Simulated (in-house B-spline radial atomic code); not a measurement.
Ionising Po²¹⁺ with different functionals

Computed with a radial B-spline atomic code at the basis-set limit: scalar-relativistic (spin-free X2C) Hamiltonian, Fermi nucleus of rms radius 5.5628 fm, spin-polarised at highest spin, spherical fractional occupations for the functionals, the average over the highest-spin determinants for Hartree-Fock. The ionisation energy is the difference of two self-consistent energies, [Kr] 4d10 4f14 5s2 5p1 → [Kr] 4d10 4f14 5s2, without Breit or QED terms; ε is the level of the shell that loses the electron (its least bound occupied spin orbital). There is no spin-orbit coupling in this Hamiltonian.

Hybrids are left out here: with spherical fractional occupations of an open shell their exact exchange keeps a self-interaction that integer-occupation calculations don't have.

```csv
method,rung,ΔSCF (eV),-ε(5p) (eV)
Hartree-Fock,Hartree-Fock,549.56,549.95
RPBE,GGA,551.68,538.29
BLYP,GGA,552.45,538.91
PBE,GGA,552.11,538.62
```

(1) How do they compare with the NIST value?

## Answers

(1) NIST lists 590 eV ± 30 (tabulated theory, ground level to ground level). Errors run from -40.44 to -37.55 eV; all lie within about twice that uncertainty, so the table can't rank the methods. Hartree-Fock also lacks correlation.

Cost: 4 timed runs behind this needed 0.24 to 0.4 s of wall time each, on one thread (processor not recorded).
